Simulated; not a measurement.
Fe III, configuration [Ne] 3s1.5 3p6 3d6 4f0.5 (fractional occupations, a model configuration). Calculated with a radial shooting solver on a logarithmic mesh with Libxc functionals: Dirac Kohn-Sham, LDA (Slater exchange, VWN5 correlation), spin-unpolarised, spherical densities, finite nucleus; open shells fill j = l - 1/2 first; Fermi nuclear charge, rms radius 3.7377 fm.

X-ray form factor f0, the Fourier transform of the density (f0(0) = 24):

sin(theta)/lambda (1/angstrom)  f0 (electrons)
0.05                                    23.423
0.1                                     22.434
0.15                                    21.278
0.2                                     19.861
0.25                                    18.306
0.3                                     16.735
0.4                                     13.845
0.5                                     11.517
0.6                                      9.786
0.8                                      7.682
1                                        6.554
1.25                                     5.573
1.5                                      4.691
2                                        3.177

Timing: the calculation behind this took 0.1 s (wall time) on one thread (processor not recorded).
